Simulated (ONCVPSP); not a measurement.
**PBE ONCV dataset for bismuth (Bi), scalar-relativistic all-electron reference.**

Input for ONCVPSP 4.0.1:

```
# ATOM AND REFERENCE CONFIGURATION
# atsym  z   nc   nv     iexc    psfile
  Bi 83.00   13    2        4      upf
#
#   n    l    f
    1    0    2.00
    2    0    2.00
    2    1    6.00
    3    0    2.00
    3    1    6.00
    3    2   10.00
    4    0    2.00
    4    1    6.00
    4    2   10.00
    4    3   14.00
    5    0    2.00
    5    1    6.00
    5    2   10.00
    6    0    2.00
    6    1    1.50
#
# PSEUDOPOTENTIAL AND OPTIMIZATION
# lmax
    2
#
#   l,   rc,      ep,       ncon, nbas, qcut
    0    1.90    0.00    4    8    3.30
    1    1.90    0.00    3    7    4.40
    2    2.00    0.03    4    8    4.90
#
# LOCAL POTENTIAL
# lloc, lpopt,  rc(5),   dvloc0
    1    5    1.90    0.00
#
# VANDERBILT-KLEINMAN-BYLANDER PROJECTORs
# l, nproj, debl
    0    3    1.20
    1    0    3.40
    2    2    1.40
#
# MODEL CORE CHARGE
# icmod, fcfact, rcfact
    1    0.70    0.00
#
# LOG DERIVATIVE ANALYSIS
# epsh1, epsh2, depsh
   -2.00    5.00    0.02
#
# OUTPUT GRID
# rlmax, drl
    6.00    0.01
#
# TEST CONFIGURATIONS
# ncnf
    4
# nvcnf
#   n    l    f
    2
    6    0    2.00
    6    1    3.00
#
    2
    6    0    2.00
    6    1    2.00
#
    2
    6    0    2.00
    6    1    1.00
#
    2
    6    0    1.00
    6    1    0.00
#
```

Command:

```bash
oncvpsp.x < Bi.dat > Bi.out
```

Resulting log (shortened: citation, most of the input echo, consistency checks and plot data are left out):

```
[... start of the log left out ...]
         0.00010     0.00272       40.00
         0.00001     0.00027       79.07

Calculating optimized projector #   1

 for l=   1

    Fraction of norm inside rc  0.179077
    Optimizing pswf for qcut=   4.40 a_B^-1,  ecut=   9.67 Ha
    Residual kinetic energy error=  1.98D-04 Ha

    Energy error per electron        Cutoff
         Ha          eV             Ha
         0.01000     0.27211        3.55
         0.00100     0.02721        6.17
         0.00010     0.00272       34.67
         0.00001     0.00027       76.32

   Wellstate for l =  2  n =  6
     eigenvalue =   0.0300
     asymptotic potential =   0.5300
     half-point radius =  3.5353

   Wellstate for l =  2  n =  7
     eigenvalue =   1.4300
     asymptotic potential =   1.9300
     half-point radius =  3.5521

Calculating optimized projector #   1

 for l=   2

    Fraction of norm inside rc  0.097298
    Optimizing pswf for qcut=   4.90 a_B^-1,  ecut=  11.99 Ha

optimize: ERROR ps0norm > uunorm, code will stop
```

The run stopped because the continuity conditions at rc already need more norm inside rc than the all-electron wave has, so norm conservation cannot be met.

The run took about 0.99 s on one core of a shared server CPU.
